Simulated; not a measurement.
Species: Hs IV. Configuration: [Rn] 5f14 6d4 7s1.

All-electron calculation, Dirac Kohn-Sham, LDA (Slater exchange, Perdew-Wang correlation), spin-unpolarised, spherical densities, finite nucleus; open shells are shared between the two j in proportion to 2j + 1; Fermi nuclear charge, rms radius 5.97 fm (estimated from 0.836 A^(1/3) + 0.57 fm). Program: a radial shooting solver on a logarithmic mesh with Libxc functionals.

Energy parts (hartree):
part                        energy
total                  -42838.5468
kinetic                 58785.9040
electron-nucleus      -116353.1447
Hartree                 15359.6649
exchange-correlation     -630.9710

Orbitals (lengths in bohr, moments of r in powers of bohr; r(max) is where P^2 peaks):
| orbital | occ. | eigenvalue (hartree) | <r^2> | r(max) | <1/r> | <r^4> |
|---|---|---|---|---|---|---|
| 1s1/2 | 2 | -6371.693 | 0.0001603 | 0.005816 | 169.7 | 7.890e-08 |
| 2s1/2 | 2 | -1272.684 | 0.002292 | 0.03717 | 44.86 | 9.712e-06 |
| 2p1/2 | 2 | -1238.181 | 0.001499 | 0.02482 | 45.26 | 5.163e-06 |
| 2p3/2 | 4 | -913.9641 | 0.002648 | 0.03612 | 27.52 | 0.00001386 |
| 3s1/2 | 2 | -338.0542 | 0.01505 | 0.1064 | 15.88 | 0.0003478 |
| 3p1/2 | 2 | -321.3085 | 0.01320 | 0.09712 | 15.88 | 0.0002828 |
| 3p3/2 | 4 | -243.5919 | 0.01918 | 0.1191 | 11.15 | 0.0005765 |
| 3d3/2 | 4 | -217.1694 | 0.01409 | 0.09030 | 11.06 | 0.0003496 |
| 3d5/2 | 6 | -203.2712 | 0.01562 | 0.09580 | 10.30 | 0.0004209 |
| 4s1/2 | 2 | -95.10673 | 0.06790 | 0.2357 | 6.781 | 0.006598 |
| 4p1/2 | 2 | -87.01798 | 0.06612 | 0.2300 | 6.698 | 0.006405 |
| 4p3/2 | 4 | -65.20230 | 0.09067 | 0.2708 | 5.082 | 0.01189 |
| 4d3/2 | 4 | -52.51067 | 0.08666 | 0.2567 | 4.916 | 0.01143 |
| 4d5/2 | 6 | -48.85165 | 0.09379 | 0.2675 | 4.645 | 0.01332 |
| 4f5/2 | 6 | -32.14065 | 0.08154 | 0.2197 | 4.427 | 0.01130 |
| 4f7/2 | 8 | -31.08094 | 0.08470 | 0.2243 | 4.326 | 0.01213 |
| 5s1/2 | 2 | -24.45437 | 0.2666 | 0.4719 | 3.124 | 0.09890 |
| 5p1/2 | 2 | -20.91640 | 0.2785 | 0.4775 | 3.020 | 0.1096 |
| 5p3/2 | 4 | -14.83576 | 0.3809 | 0.5557 | 2.389 | 0.2052 |
| 5d3/2 | 4 | -9.66584 | 0.4394 | 0.5784 | 2.180 | 0.2853 |
| 5d5/2 | 6 | -8.78873 | 0.4779 | 0.6014 | 2.067 | 0.3379 |
| 6s1/2 | 2 | -4.99543 | 1.173 | 0.9555 | 1.350 | 1.944 |
| 6p1/2 | 2 | -3.79962 | 1.372 | 1.012 | 1.236 | 2.721 |
| 5f5/2 | 6 | -2.82513 | 0.7355 | 0.6646 | 1.652 | 0.9483 |
| 5f7/2 | 8 | -2.65916 | 0.7746 | 0.6784 | 1.607 | 1.059 |
| 6p3/2 | 4 | -2.65508 | 2.021 | 1.212 | 0.9709 | 5.954 |
| 6d3/2 | 1.6 | -1.31811 | 3.494 | 1.490 | 0.7290 | 19.17 |
| 7s1/2 | 1 | -1.23980 | 6.265 | 2.173 | 0.5399 | 55.29 |
| 6d5/2 | 2.4 | -1.22534 | 3.891 | 1.572 | 0.6861 | 23.72 |

The highest occupied level is 6d5/2 at -33.343 eV. For comparison, the ionisation energy in NIST's Atomic Spectra Database is 37.7 eV (semi-empirical). In exact Kohn-Sham theory the highest level is minus the ionisation energy, but local and semilocal functionals leave it too shallow, through self-interaction and a potential that decays too fast; potentials with the right tail come closer. Summed over all electrons, <r^2> = 55.23 bohr^2, which gives a Langevin (diamagnetic) susceptibility term of -43.7 x 10^-6 cm^3/mol. The electron density at the nucleus is 2.448e+07 e/bohr^3. The density falls to 0.001 e/bohr^3 at r = 3.77 bohr.

Beside tabulated values, note that spin-unpolarised runs miss the spin-polarisation part of the exchange energy of open shells.

Run time: the calculation behind this took 0.19 s of wall time on one thread (processor not recorded).
